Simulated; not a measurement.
Reactions of C3H7BSi, SMILES `B[SiH]1CC1=C`.

Calculated with an electronic-structure code (gas phase, PBE0-D4/def2-TZVP geometries, no zero-point term in ΔE). CBS: MP2 limit from def2 TZ/QZ plus the TZ coupled-cluster correction, frozen cores. This one scheme is used for every species. Functionals use def2-TZVPP. One conformer a species, not always the lowest.

```csv
reaction,r2SCAN-D4 (kcal/mol),CCSD(T)/CBS(def2) (kcal/mol)
`B[SiH]1CC1=C` + `NCS` → `BNCS` + `C=C1C[SiH2]1`,-37.3,-38.6
`B[SiH]1CC1=C` + `[BH2][AlH][OH]` → `B[O][AlH][BH2]` + `C=C1C[SiH2]1`,-33.1,-34.5
`B[SiH]1CC1=C` + `OCO[SiH3]` → `BOCO[SiH3]` + `C=C1C[SiH2]1`,-33.9,-36.1
`B[SiH]1CC1=C` + `CNCF` → `BN(C)CF` + `C=C1C[SiH2]1`,-32.8,-35.5
`B[SiH]1CC1=C` + `BNC` → `BN(B)C` + `C=C1C[SiH2]1`,-20.9,-24.2
```

Largest T1 diagnostic: 0.016, for `B[SiH]1CC1=C`.

Wall times of runs on species here: PBE0-D4/def2-TZVP vibrational analysis (10 runs), 28 s to 3.2 min each. They ran on 2 to 4 threads of various AMD EPYC, Arm Neoverse and Intel Xeon processors (where recorded). Some shared hosts; development build.
